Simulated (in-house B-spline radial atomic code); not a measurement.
Rb⁸⁺. Computed with a B-spline radial atomic code. Model: all-electron spherical atom, spin shells full or empty, radial basis limit, no spin-orbit coupling: exact exchange with a local potential (Slater, KLI or optimised effective potential, whose far tail is KLI's), no correlation.

Empty minority-spin level lies below the highest occupied level: each spin potential is zero at infinity, spin occupations fixed.

The run also made RPA and GW results, which its time includes.

The Slater potential averages the orbital exchange potentials with the orbital densities as weights, KLI adds orbital constants, and the optimised effective potential minimises the exact-exchange energy among local potentials. So their energies lie above Hartree-Fock in the order OEP, KLI, Slater. All fall off as −1/r, unlike LDA and GGA exchange.

Command:
```bash
python run_gw.py task.json out
```
Settings (lengths in bohr, energies in hartree):
```
Z                      37
electrons              29
configuration          [Ar] 3d10 4s1
hamiltonian            nr
method                 kli
lmax                   9
spin_polarised         True
box_radius             7.7
intervals              69
ion_configuration      [Ar] 3d10
```

Cost of the run: 11 s on 1 thread of Arm Neoverse N1 (shared host).

Given: hamiltonian non-relativistic; mean-field start exchange-only KLI.

Computed: energy above Hartree-Fock 10.175 millihartree; virial ratio -E/T less 1 0.0006.

| radius (bohr) | r times exchange potential up (hartree bohr) | r times exchange potential down (hartree bohr) |
| --- | --- | --- |
| 0.00135 | -0.039327 | -0.039874 |
| 0.00166 | -0.048304 | -0.048977 |
| 0.00204 | -0.059271 | -0.060098 |
| 0.00251 | ? | ? |
| 0.00308 | -0.088973 | -0.090223 |
| 0.00379 | -0.10894 | -0.11048 |
| 0.00465 | -0.13269 | -0.13459 |
| 0.00572 | -0.16152 | -0.16385 |
| 0.00702 | -0.1953 | -0.19817 |
| 0.00863 | -0.23502 | -0.23857 |
| 0.0106 | -0.2802 | -0.28459 |
| 0.013 | -0.32984 | -0.33526 |
| 0.016 | -0.3834 | -0.39014 |
| 0.0197 | -0.43673 | -0.44515 |
| 0.0242 | -0.48408 | -0.49461 |
| 0.0297 | -0.51948 | -0.53269 |
| 0.0365 | -0.53708 | -0.55375 |
| 0.0449 | -0.53595 | -0.55708 |
| 0.0551 | -0.53336 | -0.55984 |
| 0.0678 | ? | ? |
| 0.0833 | -0.66628 | -0.70525 |
| 0.102 | -0.78897 | -0.8359 |
| 0.126 | -0.89698 | -0.95507 |
| 0.154 | -0.94467 | -1.0172 |
| 0.19 | -0.91899 | -1.0119 |
| 0.233 | -0.86906 | -0.98606 |
| 0.287 | -0.94904 | -1.0901 |
| 0.352 | -1.16 | -1.3299 |
| 0.433 | -1.3454 | -1.5582 |
| 0.532 | -1.4059 | -1.6766 |
| 0.653 | -1.3148 | -1.657 |
| 0.803 | -1.105 | -1.5279 |
| 0.987 | -0.9054 | -1.3573 |
| 1.21 | -0.87899 | -1.2088 |
| 1.49 | -0.94399 | -1.1067 |
| 1.83 | -0.98403 | -1.0531 |
| 2.25 | -0.99692 | -1.0291 |

(1) What belongs in the row 0.00251?

(2) What belongs in the row 0.0678?

```csv
occupied,level (hartree),Hartree-Fock level (hartree)
1s up,-546.8,-556.48
1s down,-547.26,-556.46
2s up,?,?
2s down,?,?
2p up,-69.964,-72.82
2p down,-70.44,-72.81
3s up,-15.676,-16.913
3s down,-16.176,-16.861
3p up,-13.295,-14.248
3p down,-13.793,-14.226
3d up,-8.997,-9.5115
3d down,-9.4914,-9.4983
4s up,-5.4125,-5.4128
```

(3) What belongs in the row 2s up?

(4) What belongs in the row 2s down?

```json
{"empty": "4s down", "level (hartree)": "-5.6769"}
{"empty": "4p down", "level (hartree)": "?"}
{"empty": "4p up", "level (hartree)": "?"}
{"empty": "4d down", "level (hartree)": "-3.7768"}
{"empty": "4d up", "level (hartree)": "-3.6044"}
{"empty": "5s down", "level (hartree)": "-2.9495"}
{"empty": "5s up", "level (hartree)": "-2.8752"}
{"empty": "4f down", "level (hartree)": "-2.7174"}
{"empty": "5p down", "level (hartree)": "-2.662"}
{"empty": "4f up", "level (hartree)": "-2.5936"}
{"empty": "5p up", "level (hartree)": "-2.5922"}
```

(5) What belongs in the row 4p down?

(6) What belongs in the row 4p up?

## Answers

(1) r times exchange potential up (hartree bohr): -0.072755; r times exchange potential down (hartree bohr): -0.073773.

(2) r times exchange potential up (hartree bohr): -0.56965; r times exchange potential down (hartree bohr): -0.60212.

(3) level (hartree): -76.521; Hartree-Fock level (hartree): -79.956.

(4) level (hartree): -77; Hartree-Fock level (hartree): -79.932.

(5) level (hartree): -4.9543.

(6) level (hartree): -4.7215.

The highest level, 4s up, differs from Hartree-Fock by +0.008 eV and the deepest, 1s down, by +251 eV: a local potential can match the highest level but can't give each shell its own exchange.
